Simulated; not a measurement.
Calculated with an electronic-structure code (gas phase, PBE0-D4/def2-TZVP geometries, no zero-point term in ΔE). CCSD(T)/CBS adds triple-zeta CCSD(T) − MP2 to the extrapolated MP2 energy (def2 sets, frozen cores). Functionals use def2-TZVPP. B3LYP here is the variant with VWN-RPA as its local correlation; programs differ in this. For Br outer-core shells are correlated without core-valence functions, which leaves a few kJ/mol of doubt a bond. Scalar relativity is left out up to krypton. Each species was taken in one conformer, which may not be the lowest.

`C[O][Al]([SH])[Br]` + `C[SiH2]CF` → `C[O][AlH][SH]` + `FC[SiH2]CBr`  (redistribution)

```
             level  ΔE (kJ/mol)  difference from CCSD(T)/CBS
         r2SCAN-D4        231.0                          4.8
           PBE0-D4        225.2                         -1.0
          B3LYP-D4        221.1                         -5.1
             B3LYP        223.9                         -2.3
   CCSD/def2-TZVPP        225.8                         -0.4
CCSD(T)/def2-TZVPP        223.2                         -3.0
    MP2/def2-QZVPP        230.6                          4.4
SCS-MP2/def2-QZVPP        226.2                          0.0
     MP2/CBS(def2)        232.0                          5.8
    CCSD/CBS(def2)        228.8                          2.6
       CCSD(T)/CBS        226.2                            0
```

Largest T1 diagnostic among the species: 0.012.

From PBE to PBE0 (25 % exact exchange), in def2-TZVPP and without D4, ΔE moves by +8.4 kJ/mol. In def2-TZVPP, CCSD(T) changes the Hartree–Fock value by −14.5 kJ/mol (the triples alone add −2.6 kJ/mol) and MP2 changes it by −8.7 kJ/mol.

CCSD(T)/CBS has its own doubt, a few kJ/mol and more with outer-core shells, so smaller differences from it don't rank the levels.

Wall-clock times of runs on species here (9 to 11 atoms): PBE0-D4/def2-TZVPP single point (4 runs), 1.4 to 6 s each on 2 to 4 threads; r2SCAN-D4/def2-TZVPP single point (4 runs), 2.1 to 7.5 s each on 2 to 4 threads; PBE0-D4/def2-TZVP relaxation (4 runs), 12 to 45 s each on 2 to 4 threads, plus one NVIDIA H100 GPU for one of the runs; PBE0-D4/def2-TZVP vibrational analysis (3 runs), 54 s to 3.1 min each on 2 to 4 threads. They ran on AMD EPYC 7R13 or Arm Neoverse V1 (where recorded). Some hosts and some GPUs were shared with other jobs. The program was a development build.
